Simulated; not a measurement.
# ThO2(NH3)4 in a box, plane waves

DFT PBE, spin-orbit coupling, plane waves, PAW, molecule in a box. The geometry was relaxed with Gaussian bases (TPSS; Th Stuttgart RSC 1997 with ECP60, O def2-SVP, N def2-SVP, H def2-SVP).

```yaml
crystal:
  lattice:
    - [15.4, 0.0, 0.0]
    - [0.0, 15.4, 0.0]
    - [0.0, 0.0, 12.97]
  atoms:
    - { symbol: Th, position: [0.49989675, 0.49989675, 0.50005783] }
    - { symbol: O, position: [0.49989675, 0.49989675, 0.65316114] }
    - { symbol: O, position: [0.49989675, 0.49989675, 0.34695451] }
    - { symbol: "N", position: [0.68229545, 0.4994539, 0.50005783] }
    - { symbol: H, position: [0.70751753, 0.46947208, 0.56409946] }
    - { symbol: H, position: [0.70751753, 0.46947208, 0.43601619] }
    - { symbol: H, position: [0.70758506, 0.56114351, 0.50005783] }
    - { symbol: "N", position: [0.50033896, 0.68229545, 0.50005783] }
    - { symbol: H, position: [0.53032078, 0.70751753, 0.56409946] }
    - { symbol: H, position: [0.53032078, 0.70751753, 0.43601619] }
    - { symbol: H, position: [0.43864935, 0.70758506, 0.50005783] }
    - { symbol: "N", position: [0.3174974, 0.50033896, 0.50005783] }
    - { symbol: H, position: [0.29227597, 0.53032078, 0.56409946] }
    - { symbol: H, position: [0.29227597, 0.53032078, 0.43601619] }
    - { symbol: H, position: [0.29220779, 0.43864935, 0.50005783] }
    - { symbol: "N", position: [0.4994539, 0.3174974, 0.50005783] }
    - { symbol: H, position: [0.46947208, 0.29227597, 0.56409946] }
    - { symbol: H, position: [0.46947208, 0.29227597, 0.43601619] }
    - { symbol: H, position: [0.56114351, 0.29220779, 0.50005783] }
basis:
  ecutwfc: 420
  ecutrho_ratio: 4
kpoints:
  mp_grid: { grid: [1, 1, 1] }
hamiltonian:
  xc: pbe
scf:
  occupations: { method: gaussian, width: 0.01 }
output:
  forces: true
  eigenvalues: true
  populations: true
  hubbard: { sites: [{ species: Th, l: f }] }
  write_density: true
  write_potential: true
  elf: true
  volumetric_format: npy
magnetization:
  noncollinear: true
  spin_orbit: true
```

Command:
```sh
dft run input.yaml --threads 4 --pin off --max-ram 8192MiB --backend cpu --events-out ev --progress --plain --runs-dir out
```
It took 46 s on 4 threads of AMD EPYC 7R43 64-Core Processor (Zen 3), on a shared host, peak memory 4.8 GiB.

(1) How does the SCF go?

(2) Which levels lie next to the highest filled one (eV, counted from it)?

(3) How is the f shell of Th1 filled?

(4) What forces are left at this geometry, relaxed with Gaussian bases (eV/Å)?

The highest of the empty levels listed lie near the vacuum level and may be states of the box.

The forces come from the other functional as well as from the basis.

No frequency check is given that shows the relaxed geometry to be a minimum.

Results:

(1) 
```
SCF iter   1: F=—  HF=-16193.839813 eV  |F-HF|=—  |Δ(HF+E_count)|=         —  Δρ=3.83e-2
preconditioner: auto → Resta (q_TF=auto, 1.399 Å⁻¹)  ε∞=1.1  [insulator: Δε(μ)=6.923 eV  Ē_g=12.770 eV  σ=0.010 eV  W_gap=1.00  n_
spin=Noncollinear: Resta preconditioning applied to the charge; magnetization (m_x, m_y, m_z) channels mix plain (no charge-respon
SCF iter   2: F=—  HF=-16177.492431 eV  |F-HF|=—  |Δ(HF+E_count)|=    1.63e1  Δρ=1.62e-2
SCF iter   3: F=—  HF=-16175.453353 eV  |F-HF|=—  |Δ(HF+E_count)|=    2.04e0  Δρ=9.78e-3
...
SCF iter   6: F=—  HF=-16174.704197 eV  |F-HF|=—  |Δ(HF+E_count)|=   1.64e-2  Δρ=3.42e-4
SCF iter   7: F=—  HF=-16174.704517 eV  |F-HF|=—  |Δ(HF+E_count)|=   3.20e-4  Δρ=1.28e-4
SCF iter   8: F=—  HF=-16174.704236 eV  |F-HF|=—  |Δ(HF+E_count)|=   2.81e-4  Δρ=2.46e-5
SCF iter   9: F=—  HF=-16174.704341 eV  |F-HF|=—  |Δ(HF+E_count)|=   1.04e-4  Δρ=4.77e-6
SCF iter  10: F=-16174.704340 eV  HF=-16174.704340 eV  |F-HF|=4.13e-9  |Δ(HF+E_count)|=   8.20e-8  Δρ=6.08e-7
```

(2) Filled: -2.11, -2.11, -2.03, -2.03, -1.56, -1.56, -1.38, -1.38, 0.00, 0.00. Empty: 0.76, 0.76, 1.34, 1.34, 1.36, 1.36, 1.67, 1.67.

(3) Natural occupations, full = 1; spinor: 0.00, 0.00, 0.00, 0.00, 0.01, 0.01, 0.01, 0.01, 0.12, 0.12, 0.12, 0.12, 0.30, 0.30; in all 1.12 e. Spin moment (0.00, 0.00, 0.00) μB, orbital moment (0.00, 0.00, 0.00) μB.

(4) 
```
Th   0.00  0.00  0.00
O    0.00  0.00 -0.23
O    0.00  0.00  0.23
N    0.31  0.00  0.00
H   -0.10  0.09 -0.14
H   -0.10  0.09  0.14
H   -0.08 -0.17  0.00
N    0.00  0.31  0.00
H   -0.09 -0.10 -0.14
H   -0.09 -0.10  0.14
H    0.17 -0.08  0.00
N   -0.31  0.00  0.00
H    0.10 -0.09 -0.14
H    0.10 -0.09  0.14
H    0.08  0.17  0.00
N    0.00 -0.31  0.00
H    0.09  0.10 -0.14
H    0.09  0.10  0.14
H   -0.17  0.08  0.00
```
